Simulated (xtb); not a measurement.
C2H6ClGe, charge +1, singlet, at a GFN2-xTB geometry (a state made from the parent by changing its charge); xtb with GFN2-xTB.

xtb was given this input:
```
$ xtb mol.xyz --gfn 2 --chrg 1 --json

# file mol.xyz
10

C     -1.61983104    -1.34966881     0.28759871
Ge     0.03645847    -0.26158387     0.06499447
C      1.92849915    -0.85963038     0.26358583
Cl    -0.23977376     1.71698191    -0.42805460
H     -1.58949642    -1.87893418     1.24142083
H     -1.67573651    -2.08521378    -0.51753591
H     -2.48749266    -0.68919180     0.24763680
H      2.59070208    -0.06829497    -0.09135208
H      2.12909161    -1.06527454     1.31715606
H      2.09040585    -1.77530393    -0.30732777
```

Q: Predict the main parts of the log of this xtb run.

A: 
```
   ID    Z sym.   atoms
    1    6 C      1, 3
    2   32 Ge     2
    3   17 Cl     4
    4    1 H      5-10

           -------------------------------------------------
          |                Calculation Setup                |
           -------------------------------------------------

           -------------------------------------------------
          |                 G F N 2 - x T B                 |
           -------------------------------------------------

          ...................................................
          :                      SETUP                      :
          :.................................................:
          :  # basis functions                  34          :
          :  # atomic orbitals                  32          :
          :  # shells                           16          :
          :  # electrons                        24          :
          :  max. iterations                   250          :
          :  Hamiltonian                  GFN2-xTB          :
          :  restarted?                      false          :
          :  GBSA solvation                  false          :
          :  PC potential                    false          :
          :  electronic temp.          300.0000000     K    :
          :  accuracy                    1.0000000          :
          :  -> integral cutoff          0.2500000E+02      :
          :  -> integral neglect         0.1000000E-07      :
          :  -> SCF convergence          0.1000000E-05 Eh   :
          :  -> wf. convergence          0.1000000E-03 e    :
          :  Broyden damping             0.4000000          :
          :  net charge                          1          :
          :  unpaired electrons                  0          :
          ...................................................

 iter      E             dE          RMSdq      gap      omega  full diag
   1    -12.9315841 -0.129316E+02  0.210E+01    2.26       0.0  T
   2    -12.4654678  0.466116E+00  0.945E+00    6.40       1.0  T
   3    -12.9568040 -0.491336E+00  0.171E+01    2.64       1.0  T
   4    -13.2898147 -0.333011E+00  0.110E+01    3.15       1.0  T
   5    -13.5312437 -0.241429E+00  0.819E-01    4.40       1.0  T
   6    -13.5300590  0.118474E-02  0.711E-01    4.66       1.0  T
   7    -13.5320443 -0.198528E-02  0.421E-01    4.60       1.0  T
   8    -13.5330330 -0.988708E-03  0.137E-01    4.53       1.0  T
   9    -13.5330061  0.268574E-04  0.138E-01    4.51       1.0  T
  10    -13.5330485 -0.423769E-04  0.973E-02    4.52       1.0  T
  11    -13.5330710 -0.224737E-04  0.521E-02    4.53       1.0  T
  12    -13.5330797 -0.872657E-05  0.130E-02    4.53       2.4  T
  13    -13.5330801 -0.444705E-06  0.605E-03    4.53       5.2  T
  14    -13.5330803 -0.182689E-06  0.186E-03    4.54      17.0  T
  15    -13.5330803 -0.942619E-08  0.131E-04    4.54     241.0  T
  16    -13.5330803 -0.751577E-11  0.723E-05    4.54     437.7  T

   *** convergence criteria satisfied after 16 iterations ***

         :::::::::::::::::::::::::::::::::::::::::::::::::::::
         ::                     SUMMARY                     ::
         :::::::::::::::::::::::::::::::::::::::::::::::::::::
         :: total energy             -13.417054648370 Eh    ::
         :: gradient norm              0.000065578029 Eh/a0 ::
         :: HOMO-LUMO gap              4.536067112631 eV    ::
         ::.................................................::
         :: SCC energy               -13.533069168036 Eh    ::
         :: -> isotropic ES            0.076079799702 Eh    ::
         :: -> anisotropic ES         -0.016426944366 Eh    ::
         :: -> anisotropic XC          0.002131966659 Eh    ::
         :: -> dispersion             -0.004696653264 Eh    ::
         :: repulsion energy           0.116014519665 Eh    ::
         :: add. restraining           0.000000000000 Eh    ::
         :: total charge               1.000000000000 e     ::
         :::::::::::::::::::::::::::::::::::::::::::::::::::::

           -------------------------------------------------
          |                Property Printout                |
           -------------------------------------------------

    * Orbital Energies and Occupations

         #    Occupation            Energy/Eh            Energy/eV
      -------------------------------------------------------------
         1        2.0000           -1.2269072             -33.3858
         2        2.0000           -0.8669539             -23.5910
         3        2.0000           -0.7796671             -21.2158
         4        2.0000           -0.7623712             -20.7452
         5        2.0000           -0.6758948             -18.3920
         6        2.0000           -0.6716380             -18.2762
         7        2.0000           -0.6705208             -18.2458
         8        2.0000           -0.6670069             -18.1502
         9        2.0000           -0.6435511             -17.5119
        10        2.0000           -0.6428520             -17.4929
        11        2.0000           -0.6341043             -17.2549
        12        2.0000           -0.6125937             -16.6695 (HOMO)
        13                         -0.4458963             -12.1335 (LUMO)
        14                         -0.4370619             -11.8931
        15                         -0.2686351              -7.3099
        16                         -0.2089637              -5.6862
        17                         -0.1711687              -4.6577
        18                         -0.1699597              -4.6248
        19                         -0.1669059              -4.5417
        20                         -0.1509471              -4.1075
        21                         -0.1450775              -3.9478
        22                         -0.1284930              -3.4965
        23                         -0.1274599              -3.4684
       ...                                ...                  ...
        32                          0.9961617              27.1069
      -------------------------------------------------------------
                  HL-Gap            0.1666974 Eh            4.5361 eV
             Fermi-level           -0.5292450 Eh          -14.4015 eV

     #   Z          covCN         q      C6AA      α(0)
     1   6 C        3.655    -0.149    23.715     6.991
     2  32 Ge       2.583     0.340   214.159    28.624
     3   6 C        3.655    -0.149    23.715     6.991
     4  17 Cl       0.819     0.077    96.829    15.053
     5   1 H        0.924     0.146     1.422     1.865
     6   1 H        0.924     0.146     1.422     1.865
     7   1 H        0.924     0.150     1.395     1.847
     8   1 H        0.924     0.150     1.395     1.847
     9   1 H        0.924     0.146     1.422     1.865
    10   1 H        0.924     0.145     1.423     1.865

 Mol. C6AA /au·bohr⁶  :       1685.341071
 Mol. C8AA /au·bohr⁸  :      77851.868112
 Mol. α(0) /au        :         68.813477

Wiberg/Mayer (AO) data.
largest (>0.10) Wiberg bond orders for each atom

 ---------------------------------------------------------------------------
     #   Z sym  total        # sym  WBO       # sym  WBO       # sym  WBO
 ---------------------------------------------------------------------------
     1   6 C    3.972 --     5 H    0.920     7 H    0.920     6 H    0.916
                             2 Ge   0.910     3 C    0.182     4 Cl   0.116
     2  32 Ge   3.567 --     4 Cl   1.428     1 C    0.910     3 C    0.910
     3   6 C    3.972 --    10 H    0.921     8 H    0.920     9 H    0.916
                             2 Ge   0.910     1 C    0.182     4 Cl   0.116
     4  17 Cl   1.679 --     2 Ge   1.428     1 C    0.116     3 C    0.116
     5   1 H    0.979 --     1 C    0.920
     6   1 H    0.979 --     1 C    0.916
     7   1 H    0.978 --     1 C    0.920
     8   1 H    0.978 --     3 C    0.920
     9   1 H    0.979 --     3 C    0.916
    10   1 H    0.979 --     3 C    0.921
 ---------------------------------------------------------------------------

Topologies differ in total number of bonds
Writing topology from bond orders to xtbtopo.mol

molecular dipole:
                 x           y           z       tot (Debye)
 q only:        0.193      -1.382       0.345
   full:        0.138      -0.987       0.248       2.611
molecular quadrupole (traceless):
                xx          xy          yy          xz          yz          zz
 q only:        6.924       1.015      -0.307       0.155      -1.621      -6.617
  q+dip:        5.458       0.471       2.137       0.324      -2.527      -7.594
   full:        3.488       0.397       0.762       0.197      -1.293      -4.250

           -------------------------------------------------
          | TOTAL ENERGY              -13.417054648370 Eh   |
          | GRADIENT NORM               0.000065578029 Eh/α |
          | HOMO-LUMO GAP               4.536067112631 eV   |
           -------------------------------------------------

normal termination of xtb
```
